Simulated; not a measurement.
Reactions of BClH₄N₂ (`NB(N)Cl`).

Program: an electronic-structure code. Geometries: PBE0-D4/def2-TZVP. ΔE: electronic, gas phase. CCSD(T)/CBS is the MP2 limit (def2-TZVPP, def2-QZVPP) plus CCSD(T) − MP2 in def2-TZVPP, frozen cores. This one scheme is used for every species. For Ge, Se outer-core shells are correlated without core-valence functions, which leaves a few kJ/mol of doubt a bond. Scalar relativity is left out up to krypton. One conformer a species, not always the lowest.

Question: Order these by ΔE at CCSD(T)/CBS, lowest first. (Estimate.)
A. `NB(N)Cl` + `OC(=[Se])O[SiH3]` → `NB(Cl)O[SiH3]` + `NC(O)=[Se]`
B. `NB(N)Cl` + `OC(O)(F)CF` → `NB(Cl)CF` + `NC(O)(O)F`
C. `NB(N)Cl` + `CO[SiH](O)F` → `NB(F)Cl` + `CO[SiH](N)O`
D. `NB(N)Cl` + `COC=S` → `NB(Cl)OC=S` + CH₃NH₂
E. `NB(N)Cl` + `[SiH3][GeH2][CH2]S` → `NB(S)Cl` + `N[CH2][GeH2][SiH3]`
F. `NB(N)Cl` + `C1=CC1` → `NBCl` + `NC1C=C1`
G. `NB(N)Cl` + `[NH2][Al]([OH])[F]` → `NB(N)O` + `[NH2][Al]([F])[Cl]`
H. `NB(N)Cl` + `COB(N)S` → `NB(S)Cl` + `COB(N)N`

Answer: A (-0.53 eV), G (-0.43 eV), D (-0.12 eV), H (+0.12 eV), C (+0.56 eV), E (+0.73 eV), B (+1.09 eV), F (+1.45 eV).

Largest T1 diagnostic: 0.017, for `COC=S`.

Wall-clock times of runs on species here (6 to 13 atoms): PBE0-D4/def2-TZVPP single point (24 runs), 0.3 to 4.1 s each; PBE0-D4/def2-TZVP vibrational analysis (22 runs), 9.5 s to 4.1 min each. They ran on 2 to 4 threads of various AMD EPYC, Arm Neoverse and Intel Xeon processors (where recorded). Some hosts were shared, and the program was a development build.
